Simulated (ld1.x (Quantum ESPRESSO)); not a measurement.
The numbers below are computed, except where a source is named.
**Pseudopotentials across the periodic table**

Generated with ld1.x 7.5 (TM, RRKJ, ultrasoft, PAW), atompaw 4.2 or ONCVPSP 4.0.1. The cutoff is in Ry: for ld1.x and atompaw files where the sum of valence levels is converged to 10 mRy in a Bessel basis, for ONCV files where the hardest occupied wave has 1 mHa per electron of residual kinetic energy. The error is the largest all-electron minus pseudo excitation energy over each file’s own test configurations (ionisations up to +4, promotions, holes and added fractions of an electron), all of which were solved. The labels leave out finer settings (local radius, basis sizes, second energies), which also bear on the numbers. Spin-polarised tests are not counted. The rows are a selection from randomly drawn settings: files with unsolved tests, undetermined cutoffs or missed reference levels are left out.

| element | potential | cutoff (Ry) | largest error (meV) | bound ghosts |
| --- | --- | --- | --- | --- |
| P | TM, revPBE, non-relativistic, rc 1.30/1.55/1.35 (spd), local p, core correction yes, reference 3s2 3p3 | 40 | +157 | none |
| Sc | TM, PBE, scalar-relativistic, rc 2.15/3.95/1.45 (spd), local s, core correction no, reference 3d1 4s2 4p0 | 70 | +599 | none |
| Sb | PAW, PBE, scalar-relativistic, rc 1.95/2.50/1.75 (spd), local smoothed, core correction yes, reference 4d10 5s2 5p3 | 40 | -84 | none |
| Hg | TM, LDA (PZ), fully relativistic, rc 2.00/2.45 (sp), local s, core correction yes, reference 6s2 6p0 | 18 | -441 | none |
| Po | TM semilocal, LDA (PZ), scalar-relativistic, rc 1.50/2.50/1.85 (spd), local d, core correction yes, reference 5d10 6s2 6p4 | 70 | -37 | none |

(1) Fill in the row for Te: TM, LDA (PZ), fully relativistic, rc 1.85/1.95 (sp), local s, core correction yes, reference 5s2 5p2.

(2) Fill in the row for Ti: TM, PBE, scalar-relativistic, rc 2.65/3.50/1.60 (spd), local s, core correction no, reference 3d2.5 4s1.5 4p0.

## Answers

(1) cutoff 30 Ry, largest error -13 meV, bound ghosts: none.

(2) cutoff 80 Ry, largest error -287 meV, bound ghosts: none.

Cost: 7 timed runs behind this took 0.9 to 2.2 s of wall time each (median 1.6 s), on one thread (processor not recorded).
